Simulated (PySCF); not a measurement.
From one molecule to another.

First species: C4H8O3Si.
Cartesian coordinates in Å at the PBE0-D3(BJ)/def2-SVP level; atoms count from 1:
```xyz
16
C4H8O3Si angstrom
C      3.6489   -1.0584    0.4613
C      2.5845   -0.8536   -0.3070
O      1.4100   -0.4021    0.2344
C      0.3512   -0.2084   -0.5892
O      0.3616   -0.3994   -1.7668
C     -0.8173    0.2846    0.2327
O     -1.9202    0.4809   -0.5773
Si    -3.3988    1.0552   -0.0632
H      4.5758   -1.4166    0.0128
H      3.6173   -0.8757    1.5375
H      2.5474   -1.0166   -1.3868
H     -0.9944   -0.4639    1.0306
H     -0.4869    1.2095    0.7466
H     -3.9879    0.1383    0.9623
H     -4.2636    1.1157   -1.2689
H     -3.2473    2.4134    0.5465
```

Second species: Ga(OEt2)Et3, C10H25GaO.
Cartesian coordinates in Å at the PBE0-D3(BJ)/def2-SVP level; atoms count from 1:
```
atom  x, y, z in Å
Ga1    0.0268    0.3196   -1.0078
O2     0.0005    0.4700    1.1665
C3     1.1608    0.7051    1.9574
C4     1.8513   -0.5744    2.3724
C5    -1.2649    0.6084    1.7977
C6    -1.5979   -0.5236    2.7425
H7     0.8682    1.3098    2.8331
H8     1.8368    1.3201    1.3448
H9     1.2219   -1.1902    3.0297
H10    2.1134   -1.1727    1.4885
H11    2.7815   -0.3374    2.9108
H12   -1.2993    1.5852    2.3136
H13   -1.9932    0.6500    0.9755
H14   -0.9265   -0.5479    3.6136
H15   -2.6244   -0.3992    3.1192
H16   -1.5360   -1.4917    2.2243
C17    2.0020    0.3851   -1.3141
C18    2.3345    0.0943   -2.7782
H19    2.5202   -0.3448   -0.6680
H20    2.3977    1.3779   -1.0352
H21    3.4177    0.1280   -2.9889
H22    1.9814   -0.9048   -3.0855
H23    1.8571    0.8199   -3.4584
C24   -1.0394    1.9509   -1.4613
C25   -2.5158    1.7169   -1.7694
H26   -0.5472    2.4199   -2.3328
H27   -0.9264    2.6890   -0.6463
H28   -3.0506    2.6413   -2.0504
H29   -2.6501    1.0038   -2.5992
H30   -3.0588    1.2882   -0.9095
C31   -0.8727   -1.4589   -1.1438
C32   -0.0822   -2.6216   -0.5541
H33   -1.0653   -1.6402   -2.2175
H34   -1.8771   -1.4015   -0.6868
H35   -0.5889   -3.5959   -0.6700
H36    0.9093   -2.7190   -1.0269
H37    0.1014   -2.4831    0.5248
```

Levels: PBE0/def2-SVPD for HOMO energy, LUMO energy, HOMO–LUMO gap and static isotropic polarisability; TDDFT PBE0/def2-SVPD for lowest singlet excitation. Geometries: PBE0-D3(BJ)/def2-SVP. Each structure is a single optimised conformer of the isolated species, non-relativistic unless stated. Electronic properties by PySCF.

The conformers computed, where there is a choice (atom-mapped SMILES and torsion angles):
- `[CH2:1]=[CH:2][O:3][C:4](=[O:5])[CH2:6][O:7][SiH3:8]`: C1–C2–O3–C4 180°, C2–O3–C4–O5 0°, O3–C4–C6–O7 -179°, C4–C6–O7–Si8 -178°

Values for the first species:

* HOMO energy: -7.50 eV
* LUMO energy: -0.61 eV
* HOMO–LUMO gap: 6.89 eV
* Lowest singlet excitation: 5.82 eV
* Static isotropic polarisability: 89.9 au

Q: Estimate the same properties for the second species, and the change in each.

A: 
```json
{"property": "HOMO energy", "first": "-7.50 eV", "second": "-6.23 eV", "second less first": "+1.27 eV"}
{"property": "LUMO energy", "first": "-0.61 eV", "second": "0.26 eV", "second less first": "+0.87 eV"}
{"property": "HOMO–LUMO gap", "first": "6.89 eV", "second": "6.49 eV", "second less first": "-0.40 eV"}
{"property": "lowest singlet excitation", "first": "5.82 eV", "second": "5.58 eV", "second less first": "-0.24 eV"}
{"property": "static isotropic polarisability", "first": "89.9 au", "second": "157.3 au", "second less first": "+67.4 au"}
```

On the first: The polarisability is 13.32 Å³ as a volume (1 au = 0.148185 Å³), or 1.28 au for each of the 70 electrons. S1 lies 1.07 eV below the HOMO–LUMO gap; its leading configuration is HOMO−1→LUMO, weight 0.87.

On the second: S1 lies 0.91 eV below the HOMO–LUMO gap; its leading configuration is HOMO→LUMO, weight 0.90. The principal polarisabilities are 147.6, 160.2 and 164.1 au; their mean is the isotropic value. The calculation is non-relativistic and has no spin–orbit coupling, an omission that weighs most on gallium.

Of two timed runs behind this (TDDFT PBE0/def2-SVPD; inputs of 16 to 37 atoms), the shorter needed 35 s of wall time and the longer 4 min, on 1 to 2 threads of Intel Xeon 6975P-C or Intel Xeon Platinum 8375C. The hosts were shared with other jobs, which can slow a run.
